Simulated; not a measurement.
Program: an electronic-structure code. Geometries: PBE0-D4/def2-TZVP. ΔE: electronic, gas phase. CCSD(T)/CBS adds triple-zeta CCSD(T) − MP2 to the extrapolated MP2 energy (def2 sets, frozen cores). This one scheme is used for every species. For Ge outer-core shells are correlated without core-valence functions, which leaves a few kJ/mol of doubt a bond. Scalar relativity is left out up to krypton. One conformer a species, not always the lowest.

Reaction (formal exchange of groups at a Ge–Si bond): `C[SiH2][GeH2][CH3]` + `C#CF` → `[CH3][GeH2][C]#CF` + `C[SiH3]`

```csv
level,ΔE (kJ/mol)
MP2/def2-TZVPP,-23.9
MP2/def2-QZVPP,-20.4
HF/CBS(def2),-31.9
CCSD/CBS(def2),-13.9
```

What does CCSD(T)/CBS give? (An estimate is asked.)

The program gave: -13.3 kJ/mol. The listed levels differ from it by -10.6, -7.1, -18.6, -0.6 kJ/mol.

Largest T1 diagnostic among the species: 0.013.

The D4 term adds +5.3 kJ/mol with B3LYP and +3.2 kJ/mol with PBE0; it sums over pairs of atoms, weighted by their polarisabilities, and B3LYP, whose exchange is more repulsive, gets the larger term. In def2-TZVPP, CCSD(T) changes the Hartree–Fock value by +12.3 kJ/mol (the triples alone add +0.6 kJ/mol) and MP2 changes it by +7.8 kJ/mol. From PBE to PBE0 (25 % exact exchange), in def2-TZVPP and without D4, ΔE moves by −3.3 kJ/mol.

B3LYP here is the variant with VWN-RPA as its local correlation; programs differ in this.

CCSD(T)/CBS has its own doubt, a few kJ/mol and more with outer-core shells, so smaller differences from it don't rank the levels.

Wall-clock times of runs on species here (4 to 14 atoms): PBE0-D4/def2-TZVPP single point (4 runs), 0.7 to 6.5 s each on 2 to 4 threads, plus one NVIDIA H100 GPU for one of the runs; PBE0-D4/def2-TZVP vibrational analysis (3 runs), 18 to 80 s each on 2 to 4 threads. They ran on various AMD EPYC, Arm Neoverse and Intel Xeon processors. The hosts and some GPUs were shared with other jobs. The program was a development build.
